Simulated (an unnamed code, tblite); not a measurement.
Removing and adding an electron: (H2Al-mu-Me)2 (C2H10Al2). Total charge 0; singlet. Geometry: PBE-D4/def2-SVP. The unnamed code, gas phase; energy differences of separate SCF runs; the oxidised species was run as a doublet alone; the reduced species was run as a doublet alone.

Cartesian coordinates in Å:
```
Al -1.033 -0.262 -0.744
H -2.487 -0.080 -0.109
H -0.776 -0.749 -2.244
C -0.114 1.654 -0.425
Al 1.035 0.262 0.741
H 0.786 0.750 2.241
H 2.486 0.077 0.099
C 0.112 -1.654 0.428
H 0.874 2.168 -0.484
H -0.494 1.824 -1.460
H -0.753 2.240 0.263
H -0.877 -2.166 0.484
H 0.487 -1.821 1.465
H 0.753 -2.243 -0.256
```

The xTB rows come from tblite. HOMO above LUMO, or a gap near zero within one spin, warns that the state may not be the lowest or that an electron is smeared out.

| level | −HOMO (eV) | vertical IE (eV) | −LUMO (eV) | vertical EA (eV) | HOMO–LUMO gap (eV) | IE − EA (eV) | remarks |
| --- | --- | --- | --- | --- | --- | --- | --- |
| GFN2-xTB | 10.64 | 13.15 | 5.66 | 2.71 | 4.98 | 10.44 | – |
| PBE-D4/def2-TZVP | 6.90 | 9.52 | 0.93 | – | 5.98 | – | gap within one spin near zero (+1 doublet) |
| r2SCAN-D4/def2-TZVP | 7.21 | 9.71 | 0.45 | – | 6.76 | – | gap within one spin near zero (+1 doublet) |
| PBE0-D4/def2-TZVP | 8.17 | 10.04 | 0.17 | – | 8.00 | – | – |

(1) Estimate the rows for GFN1-xTB, PBE-D4/def2-TZVPD, r2SCAN-D4/def2-TZVPD, PBE0-D4/def2-TZVPD.

Results:

(1) 
```json
{"level": "GFN1-xTB", "−HOMO (eV)": "10.87", "vertical IE (eV)": "13.81", "−LUMO (eV)": "4.61", "vertical EA (eV)": "2.11", "HOMO–LUMO gap (eV)": "6.26", "IE − EA (eV)": "11.70", "remarks": "–"}
{"level": "PBE-D4/def2-TZVPD", "−HOMO (eV)": "6.92", "vertical IE (eV)": "–", "−LUMO (eV)": "1.07", "vertical EA (eV)": "-0.43", "HOMO–LUMO gap (eV)": "5.85", "IE − EA (eV)": "–", "remarks": "HOMO above zero (-1 doublet)"}
{"level": "r2SCAN-D4/def2-TZVPD", "−HOMO (eV)": "7.21", "vertical IE (eV)": "–", "−LUMO (eV)": "0.55", "vertical EA (eV)": "-0.64", "HOMO–LUMO gap (eV)": "6.66", "IE − EA (eV)": "–", "remarks": "HOMO above zero (-1 doublet)"}
{"level": "PBE0-D4/def2-TZVPD", "−HOMO (eV)": "8.18", "vertical IE (eV)": "–", "−LUMO (eV)": "0.37", "vertical EA (eV)": "-0.62", "HOMO–LUMO gap (eV)": "7.80", "IE − EA (eV)": "–", "remarks": "HOMO above zero (-1 doublet)"}
```

   A HOMO above zero means that the electron is unbound at that level or that self-interaction error raises the level; the energy of removing that electron tells which. Raw xTB energy differences between charge states are shifted by several eV; the methods need an empirical correction for them. A negative affinity means that the extra electron isn't bound; its size then hangs on the basis.

Wall times with 14 atoms in the input: PBE-D4/def2-TZVP single point in the unnamed code (2 runs), 3.4 to 7.5 s each on 4 threads; r2SCAN-D4/def2-TZVP single point in the unnamed code (2 runs), 6 to 13 s each on 4 threads; PBE0-D4/def2-TZVP single point in the unnamed code (2 runs), 7 to 13 s each on 4 threads; PBE-D4/def2-TZVPD single point in the unnamed code (2 runs), 6 to 28 s each on 4 threads; r2SCAN-D4/def2-TZVPD single point in the unnamed code (2 runs), 9 to 41 s each on 4 threads; PBE0-D4/def2-TZVPD single point in the unnamed code (2 runs), 7.5 to 44 s each on 4 threads. They ran on Intel Xeon at 2.5 GHz. The hosts were shared, and the unnamed code was a development build.
